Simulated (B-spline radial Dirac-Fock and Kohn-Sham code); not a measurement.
# Auger decay of the 2p1/2 hole in At⁵⁺

System: astatine as At⁵⁺ in the configuration 1s2 2s2 2p6 3s2 3p6 3d10 4s2 4p6 4d10 4f14 5s2 5p6 5d10 6s2, inside a Watson sphere of charge -5 and radius 3 Å (a model of the Madelung potential; inside it an electron's potential energy is raised by 24.0 eV).

Input of the calculation (task.json; shells as n, l, electrons):

```json
{"items": [{
  "Z": 85,
  "q": 5,
  "cfg": [[1, 0, 2], [2, 0, 2], [2, 1, 6], [3, 0, 2], [3, 1, 6], [3, 2, 10], [4, 0, 2], [4, 1, 6], [4, 2, 10], [4, 3, 14], [5, 0, 2], [5, 1, 6], [5, 2, 10], [6, 0, 2]],
  "A": 210,
  "rrms": 5.5391,
  "watson": [-5, 3.0],
  "do": ["binding", "quiet", "decay"],
  "holes": ["K", "L1", "L2", "L3", "M1", "M2", "M3", "M4", "M5", "N1", "N2", "N3", "N4", "N5", "N6", "N7"]
}]}
```

Launch: `python xray_run.py task.json out`

Method: independent-particle rates on relativistic LDA orbitals of the hole state (multipoles up to L = 3, Coulomb Auger matrix elements, transition energies from Dirac-Fock). Computed with an atomic code on a B-spline grid. Kinetic energies are configuration averages from the vacuum level; the two-hole energies are estimated from single-hole states.

| transition | kinetic energy (eV) | width (meV) | share (%) |
| --- | --- | --- | --- |
| L2-L3N2 | 1570.0 | 226 | 5.9 |
| L2-L3N4 | 1948.4 | 272 | 7.1 |
| L2-M1M2 | 8340.9 | 122 | 3.2 |
| L2-M2M3 | 9238.1 | 320 | 8.4 |
| L2-M2M4 | 9751.3 | 153 | 4.0 |
| L2-M2M5 | 9863.3 | 236 | 6.2 |
| L2-M3M4 | 10332.4 | 190 | 5.0 |
| L2-M4M4 | 10835.7 | 145 | 3.8 |
| L2-M4M5 | 10956.4 | 596 | 15.6 |
| L2-M4N5 | 13284.2 | 123 | 3.2 |

The listed channels hold 63 % of the non-radiative rate. Summed by principal shells, of 3.81 eV in all: LMM 51.6 %, LMN 21.2 %, LLN 17.8 %, LMO 3.5 %, LLO 3.0 %, LNN 2.1 %.
